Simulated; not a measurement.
The radium ion Ra59+, configuration [Ar] 3d10 4s1 (the NIST ground configuration). All-electron calculation, scalar-relativistic Kohn-Sham, BLYP, spin-polarised, spherical densities, finite nucleus; open shells are filled with parallel spins first (spin-orbit coupling, left out, can overturn this in heavy ions); Fermi nuclear charge, rms radius 5.7211 fm. Program: a radial shooting solver on a logarithmic mesh with Libxc functionals.

Unscreened Slater integrals over Kohn-Sham orbitals (eV). They are taken over the spin-up orbitals. Empty in this configuration: 4p.

integral,value
"F0(4s,4s)",80.227
"F0(4s,3d)",100.10
"G2(4s,3d)",9.9425
"F0(4s,3p)",98.281
"G1(4s,3p)",10.335
"F0(4s,3s)",98.506
"G0(4s,3s)",7.9128
"F0(4s,4p)",78.858
"G1(4s,4p)",52.767
"F0(3d,3d)",173.88
"F2(3d,3d)",89.313
"F4(3d,3d)",57.636
"F0(3d,3p)",162.47
"F2(3d,3p)",78.116
"G1(3d,3p)",84.629
"G3(3d,3p)",56.243
"F0(3d,3s)",163.71
"G2(3d,3s)",68.153
"F0(3d,4p)",97.924
"F2(3d,4p)",29.226
"G1(3d,4p)",9.4624
"G3(3d,4p)",9.6705
"F0(3p,3p)",155.93
"F2(3p,3p)",77.839
"F0(3p,3s)",156.70
"G1(3p,3s)",102.41
"F0(3p,4p)",96.186
"F2(3p,4p)",31.148
"G0(3p,4p)",8.5666
"G2(3p,4p)",10.281
"F0(3s,3s)",157.80
"F0(3s,4p)",96.297
"G1(3s,4p)",9.3124
"F0(4p,4p)",77.627
"F2(4p,4p)",40.068

Time and hardware: the run behind this took 0.17 s of wall time on one thread (processor not recorded).
